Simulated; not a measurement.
Task: Species: Rn3+. Configuration: [Xe] 4f14 5d9.5 6s2 6p3.5 (fractional occupations, a model configuration). Calculated with a radial shooting solver on a logarithmic mesh with Libxc functionals: non-relativistic Kohn-Sham, TPSS, spin-polarised, spherical densities, point nucleus; open shells are filled with parallel spins first (spin-orbit coupling, left out, can overturn this in heavy ions); meta-GGA in the generalised Kohn-Sham scheme; relativity is left out, which matters for an element this heavy. Some entries of the table are withheld. Estimate them.

orbital,occ.,eigenvalue (eV),<1/r> (bohr^-1),<r> (bohr)
1s up,1,-87346.30,85.46,0.01759
1s down,1,-87346.23,85.46,0.01759
2s up,1,-14922.19,20.20,0.07382
2s down,1,-14922.09,20.20,0.07382
2p up,3,-14395.40,20.24,0.06232
2p down,3,-14395.29,20.24,0.06232
3s up,1,-3668.644,7.900,0.1848
3s down,1,-3668.585,7.900,0.1848
3p up,3,-3415.783,7.857,0.1757
3p down,3,-3415.706,7.857,0.1757
3d up,5,-2945.362,7.797,0.1528
3d down,5,-2945.256,7.797,0.1528
4s up,1,-888.4641,3.520,0.3999
4s down,1,-888.3668,3.520,0.3999
4p up,3,-774.9056,3.437,0.4012
4p down,3,-774.7892,3.437,0.4011
4d up,5,-564.9401,3.272,0.4017
4d down,5,-564.7904,3.272,0.4016
4f up,7,-278.0561,2.996,0.3993
4f down,7,-277.8740,2.997,0.3991
5s up,1,-195.4812,1.561,0.8580
5s down,1,-194.8137,1.561,0.8580
5p up,3,-154.6898,1.466,0.9059
5p down,3,-154.0079,1.466,0.9054
5d up,5,-85.7044,(1),1.051
5d down,4.5,-84.9039,(2),1.047
6s up,1,-46.6451,0.6505,1.958
6s down,1,-44.2847,0.6550,1.954
6p up,3,-35.9350,0.5795,2.184
6p down,0.5,-33.5903,0.5767,2.203

Result: 
(1) 5d up <1/r> (bohr^-1): 1.245
(2) 5d down <1/r> (bohr^-1): 1.249

Cost: the calculation behind this took 0.27 s on one thread (processor not recorded).
